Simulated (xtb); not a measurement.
Species: SnSi28H36 (central Si replaced) (charge 0, multiplicity 1).

Method: GFN2-xTB in xtb.

```
xtb start.xyz --ohess tight --gfn 2 --chrg 0 --uhf 0 --iterations 400

# start.xyz
65

Sn     0.000400    -0.000100     0.000800
Si    -1.515600    -1.512900     1.513700
Si    -1.512800     1.515000    -1.512200
Si     1.512800    -1.513500    -1.514300
Si     1.513400     1.515000     1.514200
Si    -2.771400    -2.770700    -0.047100
Si    -2.768800    -0.044800    -2.771600
Si    -2.771900     0.047400     2.771700
Si    -2.772100     2.770500     0.047000
Si    -0.045900    -2.770700    -2.771400
Si     0.044800    -2.770900     2.770000
Si     0.047100     2.772400    -2.768700
Si    -0.047300     2.772200     2.770300
Si     2.769600    -2.770400     0.046500
Si     2.770000     0.045700    -2.772500
Si     2.769200    -0.048000     2.771200
Si     2.774600     2.768300    -0.046100
Si    -4.094000    -1.478300    -1.481600
Si    -4.095700     1.481000     1.480700
Si    -1.481600    -4.094700    -1.482800
Si    -1.479600    -1.480200    -4.095900
Si    -1.478400     1.480100     4.094400
Si    -1.481200     4.094900     1.479100
Si     1.479100    -4.095600     1.480500
Si     1.480100    -1.482900     4.095800
Si     1.480700     1.482400    -4.093700
Si     1.482900     4.094500    -1.477900
Si     4.094100    -1.481600     1.481700
Si     4.095900     1.478100    -1.482200
H     -3.629500    -3.627700     0.798200
H     -3.626200     0.801400    -3.628600
H     -3.627600    -0.799500     3.629400
H     -3.628800     3.627000    -0.800400
H      0.799700    -3.628400    -3.628500
H     -0.800600    -3.628500     3.627200
H     -0.798200     3.631900    -3.624200
H      0.800500     3.629000     3.626500
H      3.627000    -3.628400    -0.798900
H      3.625500    -0.801700    -3.630300
H      3.626000     0.797400     3.629400
H      3.632300     3.623700     0.800800
H     -4.824600    -2.383800    -2.387300
H     -5.182400    -0.786000    -0.788400
H     -5.187400     0.790000     0.791500
H     -4.821400     2.388200     2.388700
H     -2.389700    -4.821500    -2.389100
H     -0.792100    -5.186000    -0.791600
H     -2.386900    -2.385200    -4.824700
H     -0.787500    -0.788500    -5.185100
H     -2.385400     2.386700     4.822400
H     -0.786600     0.788400     5.184200
H     -2.387600     4.821400     2.387400
H     -0.791000     5.186200     0.788100
H      0.786600    -5.183300     0.787300
H      2.384900    -4.825800     2.386000
H      0.789700    -0.793300     5.186900
H      2.387100    -2.390500     4.821700
H      0.788000     0.793700    -5.184400
H      2.387900     2.389200    -4.820800
H      0.793900     5.184100    -0.783600
H      2.390400     4.822400    -2.384200
H      4.823800    -2.387700     2.387200
H      5.182200    -0.788800     0.789600
H      5.187100     0.786600    -0.792900
H      4.822800     2.385300    -2.389100
```

Output:

```
[...]
eigval :      836.40   836.40   836.41   873.54   873.55   877.71
eigval :      877.74   877.76   894.96  2040.27  2040.29  2040.31
eigval :     2044.09  2044.10  2044.11  2044.18  2044.19  2052.37
eigval :     2057.58  2057.60  2057.63  2100.77  2100.79  2100.79
eigval :     2106.16  2106.18  2106.22  2106.71  2106.72  2126.49
eigval :     2126.74  2126.76  2126.80  2181.53  2181.56  2181.58
eigval :     2184.82  2184.84  2184.88  2216.19  2218.36  2218.39
eigval :     2218.43  2218.43  2218.47
 reduced masses (amu)
   1: 37.79   2: 34.87   3: 33.78   4: 28.50   5: 29.18   6: 29.32   7: 25.32   8: 25.80
   9: 25.80  10: 25.80  11: 69.64  12: 69.65  13: 69.66  14: 26.73  15: 26.73  16: 26.92
  17: 26.92  18: 21.18  19: 21.18  20: 21.18  21: 24.70  22: 24.69  23: 24.70  24: 26.62
  25: 26.61  26: 26.62  27: 23.56  28: 23.55  29: 23.57  30: 28.15  31: 28.15  32: 28.15
  33: 25.76  34: 25.76  35: 27.17  36: 27.17  37: 27.17  38: 26.37  39: 28.21  40: 28.17
  41: 28.13  42: 26.13  43: 26.13  44: 25.93  45: 34.21  46: 34.15  47: 34.10  48: 22.67
  49: 40.15  50: 40.18  51: 40.21  52:  8.05  53:  8.10  54:  8.06  55: 27.60  56: 27.30
  57: 27.55  58: 26.19  59: 22.74  60: 22.67  61: 22.65  62: 14.37  63: 14.48  64: 14.59
  65: 18.66  66: 18.65  67: 23.01  68: 23.00  69: 23.01  70:  8.51  71:  8.51  72: 11.28
  73: 10.15  74: 10.16  75: 10.16  76: 22.20  77: 22.19  78: 22.20  79: 22.02  80: 22.02
  81: 22.03  82: 21.66  83: 21.66  84: 21.83  85:  5.30  86:  5.30  87:  5.31  88:  4.78
  89: 23.98  90: 23.99  91: 23.98  92: 19.17  93: 19.15  94: 19.14  95: 18.42  96: 18.42
  97: 21.76  98: 21.76  99: 21.76 100: 20.10 101: 19.60 102: 19.61 103: 19.61 104:  6.15
 105:  6.13 106:  6.12 107:  9.65 108:  9.65 109:  5.44 110:  8.16 111:  8.19 112:  8.20
 113:  4.36 114:  4.35 115:  4.36 116:  6.34 117:  6.34 118:  6.35 119:  4.44 120:  4.44
 121:  3.56 122:  3.73 123:  3.79 124:  4.15 125:  3.95 126:  3.99 127:  4.23 128:  5.55
 129:  5.55 130:  5.55 131:  4.37 132:  4.36 133:  4.37 134:  6.02 135:  6.02 136:  5.77
 137:  5.77 138:  5.77 139:  4.70 140:  4.70 141:  4.70 142:  5.03 143:  5.03 144:  4.64
 145:  5.06 146:  5.06 147:  5.06 148:  2.20 149:  2.20 150:  2.20 151:  2.23 152:  2.23
 153:  2.23 154:  2.15 155:  2.15 156:  2.22 157:  2.22 158:  2.22 159:  2.17 160:  1.92
 161:  1.92 162:  1.92 163:  1.88 164:  1.88 165:  1.88 166:  1.88 167:  1.88 168:  1.93
 169:  1.89 170:  1.89 171:  1.89 172:  1.93 173:  1.93 174:  1.93 175:  1.89 176:  1.89
 177:  1.89 178:  1.88 179:  1.88 180:  1.86 181:  1.88 182:  1.88 183:  1.88 184:  1.79
 185:  1.79 186:  1.79 187:  1.83 188:  1.83 189:  1.83 190:  1.87 191:  1.83 192:  1.83
 193:  1.84 194:  1.84 195:  1.84
 IR intensities (km·mol⁻¹)
   1:  0.15   2:  0.12   3:  0.10   4:  0.03   5:  0.04   6:  0.04   7:  0.00   8:  0.00
   9:  0.00  10:  0.00  11:  0.03  12:  0.02  13:  0.02  14:  0.00  15:  0.00  16:  0.00
  17:  0.00  18:  0.00  19:  0.00  20:  0.00  21:  0.59  22:  0.61  23:  0.58  24:  0.01
  25:  0.04  26:  0.00  27: 10.42  28: 10.46  29: 10.36  30:  0.11  31:  0.11  32:  0.12
  33:  0.00  34:  0.00  35:  0.00  36:  0.00  37:  0.00  38:  0.00  39:  0.37  40:  0.37
  41:  0.37  42:  0.00  43:  0.00  44:  0.00  45:  0.74  46:  0.76  47:  0.75  48:  0.00
  49:  0.02  50:  0.02  51:  0.02  52:  0.00  53:  0.00  54:  0.00  55:  2.12  56:  1.75
  57:  2.15  58:  0.39  59:  4.14  60:  3.89  61:  3.80  62:  6.44  63:  6.46  64:  6.56
  65:  0.00  66:  0.00  67:  0.00  68:  0.00  69:  0.00  70:  0.00  71:  0.00  72:  0.00
  73: 14.27  74: 14.20  75: 14.20  76: 11.30  77: 11.46  78: 11.40  79:  0.00  80:  0.00
  81:  0.00  82:  0.00  83:  0.00  84:  0.00  85:  0.00  86:  0.00  87:  0.00  88:  0.01
  89: 46.45  90: 46.27  91: 46.17  92:  0.00  93:  0.00  94:  0.00  95:  0.00  96:  0.00
  97:  0.00  98:  0.00  99:  0.01 100:  0.00 101:  0.00 102:  0.00 103:  0.00 104:  0.00
 105:  0.00 106:  0.00 107:  0.00 108:  0.00 109:  0.00 110:  0.00 111:  0.00 112:  0.00
 113:  0.00 114:  0.00 115:  0.00 116:  0.10 117:  0.11 118:  0.12 119:  0.00 120:  0.00
 121:  0.00 122:  4.10 123:  3.74 124:  0.62 125:  2.32 126:  2.00 127:  0.02 128:  0.00
 129:  0.01 130:  0.01 131:486.63 132:485.22 133:485.08 134:  0.05 135:  0.04 136: 75.40
 137: 75.52 138: 75.07 139:  0.00 140:  0.01 141:  0.00 142:  0.00 143:  0.00 144:  0.00
 145:895.69 146:895.64 147:895.22 148:  0.00 149:  0.00 150:  0.00 151: 30.11 152: 30.18
 153: 30.27 154:  0.01 155:  0.01 156:****** 157:****** 158:****** 159:  0.00 160: 47.65
 161: 47.41 162: 47.05 163:  0.00 164:  0.00 165:  0.01 166:  0.00 167:  0.00 168:  0.02
 169:****** 170:****** 171:****** 172:  0.00 173:  0.00 174:  0.00 175: 22.66 176: 23.05
 177: 22.80 178:  0.27 179:  0.62 180:  2.80 181:****** 182:****** 183:****** 184:  0.01
 185:  0.02 186:  0.01 187:221.04 188:220.81 189:220.94 190:  0.07 191: 76.11 192: 55.08
 193:265.43 194:295.58 195:235.08
 Raman intensities (Ä⁴*amu⁻¹)
   1:  0.00   2:  0.00   3:  0.00   4:  0.00   5:  0.00   6:  0.00   7:  0.00   8:  0.00
   9:  0.00  10:  0.00  11:  0.00  12:  0.00  13:  0.00  14:  0.00  15:  0.00  16:  0.00
  17:  0.00  18:  0.00  19:  0.00  20:  0.00  21:  0.00  22:  0.00  23:  0.00  24:  0.00
  25:  0.00  26:  0.00  27:  0.00  28:  0.00  29:  0.00  30:  0.00  31:  0.00  32:  0.00
  33:  0.00  34:  0.00  35:  0.00  36:  0.00  37:  0.00  38:  0.00  39:  0.00  40:  0.00
Molecule has the following symmetry elements: 4*(C3) 3*(C2) 3*(S4) 6*(sigma)
It seems to be the Td point group
  41:  0.00  42:  0.00  43:  0.00  44:  0.00  45:  0.00  46:  0.00  47:  0.00  48:  0.00
  49:  0.00  50:  0.00  51:  0.00  52:  0.00  53:  0.00  54:  0.00  55:  0.00  56:  0.00
  57:  0.00  58:  0.00  59:  0.00  60:  0.00  61:  0.00  62:  0.00  63:  0.00  64:  0.00
  65:  0.00  66:  0.00  67:  0.00  68:  0.00  69:  0.00  70:  0.00  71:  0.00  72:  0.00
  73:  0.00  74:  0.00  75:  0.00  76:  0.00  77:  0.00  78:  0.00  79:  0.00  80:  0.00
  81:  0.00  82:  0.00  83:  0.00  84:  0.00  85:  0.00  86:  0.00  87:  0.00  88:  0.00
  89:  0.00  90:  0.00  91:  0.00  92:  0.00  93:  0.00  94:  0.00  95:  0.00  96:  0.00
  97:  0.00  98:  0.00  99:  0.00 100:  0.00 101:  0.00 102:  0.00 103:  0.00 104:  0.00
 105:  0.00 106:  0.00 107:  0.00 108:  0.00 109:  0.00 110:  0.00 111:  0.00 112:  0.00
 113:  0.00 114:  0.00 115:  0.00 116:  0.00 117:  0.00 118:  0.00 119:  0.00 120:  0.00
 121:  0.00 122:  0.00 123:  0.00 124:  0.00 125:  0.00 126:  0.00 127:  0.00 128:  0.00
 129:  0.00 130:  0.00 131:  0.00 132:  0.00 133:  0.00 134:  0.00 135:  0.00 136:  0.00
 137:  0.00 138:  0.00 139:  0.00 140:  0.00 141:  0.00 142:  0.00 143:  0.00 144:  0.00
 145:  0.00 146:  0.00 147:  0.00 148:  0.00 149:  0.00 150:  0.00 151:  0.00 152:  0.00
 153:  0.00 154:  0.00 155:  0.00 156:  0.00 157:  0.00 158:  0.00 159:  0.00 160:  0.00
 161:  0.00 162:  0.00 163:  0.00 164:  0.00 165:  0.00 166:  0.00 167:  0.00 168:  0.00
 169:  0.00 170:  0.00 171:  0.00 172:  0.00 173:  0.00 174:  0.00 175:  0.00 176:  0.00
 177:  0.00 178:  0.00 179:  0.00 180:  0.00 181:  0.00 182:  0.00 183:  0.00 184:  0.00
 185:  0.00 186:  0.00 187:  0.00 188:  0.00 189:  0.00 190:  0.00 191:  0.00 192:  0.00
 193:  0.00 194:  0.00 195:  0.00
 output can be read by thermo (or use thermo option).
 writing <g98.out> molden fake output.
 recommended (thermochemical) frequency scaling factor: 1.0
           -------------------------------------------------
          |             Thermodynamic Functions             |
           -------------------------------------------------

td  symmetry found (for desy threshold:  0.10E+00) used in thermo

          ...................................................
          :                      SETUP                      :
          :.................................................:
          :  # frequencies                         189      :
          :  # imaginary freq.                       0      :
          :  linear?                             false      :
          :  only rotor calc.                    false      :
          :  symmetry                               td      :
          :  rotational number                      12      :
          :  scaling factor                  1.0000000      :
          :  rotor cutoff                   50.0000000 cm⁻¹ :
          :  imag. cutoff                  -20.0000000 cm⁻¹ :
          :.................................................:

    mode    ω/cm⁻¹     T·S(HO)/kcal·mol⁻¹    T·S(FR)/kcal·mol⁻¹   T·S(vib)
   ------------------------------------------------------------------------
       1     32.63    -1.68828 ( 15.36%)    -1.18293 ( 84.64%)    -1.26055
       2     49.92    -1.43719 ( 49.85%)    -1.05699 ( 50.15%)    -1.24652
       3     49.95    -1.43695 ( 49.89%)    -1.05686 ( 50.11%)    -1.24649
       4     49.95    -1.43683 ( 49.91%)    -1.05681 ( 50.09%)    -1.24648
       5     63.64    -1.29428 ( 72.41%)    -0.98509 ( 27.59%)    -1.20897
       6     63.69    -1.29379 ( 72.48%)    -0.98484 ( 27.52%)    -1.20875
       7     63.74    -1.29336 ( 72.53%)    -0.98462 ( 27.47%)    -1.20856
       8     67.82    -1.25689 ( 77.20%)    -0.96624 ( 22.80%)    -1.19061
       9     67.82    -1.25686 ( 77.20%)    -0.96622 ( 22.80%)    -1.19059
      10     73.71    -1.20805 ( 82.52%)    -0.94158 ( 17.48%)    -1.16148
      11     73.71    -1.20800 ( 82.53%)    -0.94155 ( 17.47%)    -1.16145
      12     78.90    -1.16820 ( 86.11%)    -0.92143 ( 13.89%)    -1.13392
      13     78.91    -1.16811 ( 86.12%)    -0.92138 ( 13.88%)    -1.13386
      14     78.93    -1.16795 ( 86.13%)    -0.92130 ( 13.87%)    -1.13374
      15     92.35    -1.07623 ( 92.09%)    -0.87479 (  7.91%)    -1.06029
      16     92.36    -1.07617 ( 92.09%)    -0.87476 (  7.91%)    -1.06024
      17     92.37    -1.07606 ( 92.09%)    -0.87470 (  7.91%)    -1.06015
      18    102.39    -1.01616 ( 94.62%)    -0.84420 (  5.38%)    -1.00691
      19    102.40    -1.01613 ( 94.62%)    -0.84418 (  5.38%)    -1.00688
      20    102.41    -1.01606 ( 94.62%)    -0.84414 (  5.38%)    -1.00681
      21    102.81    -1.01383 ( 94.70%)    -0.84301 (  5.30%)    -1.00478
      22    102.83    -1.01369 ( 94.71%)    -0.84293 (  5.29%)    -1.00465
      23    102.84    -1.01366 ( 94.71%)    -0.84292 (  5.29%)    -1.00462
      24    142.54    -0.82574 ( 98.51%)    -0.74621 (  1.49%)    -0.82455
      25    142.54    -0.82572 ( 98.51%)    -0.74620 (  1.49%)    -0.82454
      26    142.54    -0.82572 ( 98.51%)    -0.74620 (  1.49%)    -0.82453
      27    149.93    -0.79701 ( 98.78%)    -0.73124 (  1.22%)    -0.79620
      28    149.93    -0.79700 ( 98.78%)    -0.73123 (  1.22%)    -0.79619
      29    153.86    -0.78231 ( 98.90%)    -0.72356 (  1.10%)    -0.78166
      30    153.87    -0.78230 ( 98.90%)    -0.72355 (  1.10%)    -0.78165
      31    153.88    -0.78226 ( 98.90%)    -0.72353 (  1.10%)    -0.78162
      32    162.66    -0.75093 ( 99.12%)    -0.70709 (  0.88%)    -0.75054
      33    167.82    -0.73338 ( 99.22%)    -0.69784 (  0.78%)    -0.73310
      34    167.86    -0.73325 ( 99.22%)    -0.69777 (  0.78%)    -0.73297
      35    167.89    -0.73315 ( 99.22%)    -0.69772 (  0.78%)    -0.73287
      36    170.81    -0.72347 ( 99.27%)    -0.69260 (  0.73%)    -0.72324
      37    170.82    -0.72346 ( 99.27%)    -0.69260 (  0.73%)    -0.72323
      38    183.53    -0.68342 ( 99.45%)    -0.67133 (  0.55%)    -0.68335
      39    198.38    -0.64043 ( 99.60%)    -0.64827 (  0.40%)    -0.64046
      40    198.47    -0.64020 ( 99.60%)    -0.64815 (  0.40%)    -0.64023
      41    198.55    -0.63998 ( 99.60%)    -0.64803 (  0.40%)    -0.64001
      42    212.42    -0.60310 ( 99.69%)    -0.62803 (  0.31%)    -0.60318
      43    224.18    -0.57395 ( 99.75%)    -0.61205 (  0.25%)    -0.57404
      44    224.22    -0.57386 ( 99.75%)    -0.61201 (  0.25%)    -0.57396
      45    224.26    -0.57377 ( 99.75%)    -0.61195 (  0.25%)    -0.57386
   ------------------------------------------------------------------------

   temp. (K)  partition function   enthalpy   heat capacity  entropy
                                   cal/mol     cal/K/mol   cal/K/mol   J/K/mol
 298.15  VIB  0.130E+24            36243.599    217.346    221.653
         ROT  0.584E+07              888.752      2.981     33.943
         INT  0.758E+30            37132.351    220.327    255.596
         TR   0.279E+29             1481.254      4.968     46.380
         TOT                       38613.6048   225.2950   301.9761  1263.4680

       T/K    H(0)-H(T)+PV         H(T)/Eh          T*S/Eh         G(T)/Eh
   ------------------------------------------------------------------------
    298.15    0.615347E-01    0.371422E+00    0.143479E+00    0.227943E+00
   ------------------------------------------------------------------------

         :::::::::::::::::::::::::::::::::::::::::::::::::::::
         ::                  THERMODYNAMIC                  ::
         :::::::::::::::::::::::::::::::::::::::::::::::::::::
         :: total free energy         -68.257942904081 Eh   ::
         ::.................................................::
         :: total energy              -68.485886199462 Eh   ::
         :: zero point energy           0.309887183833 Eh   ::
         :: G(RRHO) w/o ZPVE           -0.081943888452 Eh   ::
         :: G(RRHO) contrib.            0.227943295381 Eh   ::
         :::::::::::::::::::::::::::::::::::::::::::::::::::::

optimized geometry written to: xtbopt.xyz

           -------------------------------------------------
          | TOTAL ENERGY              -68.485886199462 Eh   |
          | TOTAL ENTHALPY            -68.114464319475 Eh   |
          | TOTAL FREE ENERGY         -68.257942904081 Eh   |
          | GRADIENT NORM               0.000285494093 Eh/α |
          | HOMO-LUMO GAP               2.471055727018 eV   |
           -------------------------------------------------

------------------------------------------------------------------------
```

Cost: around 4 core-minutes (rough).
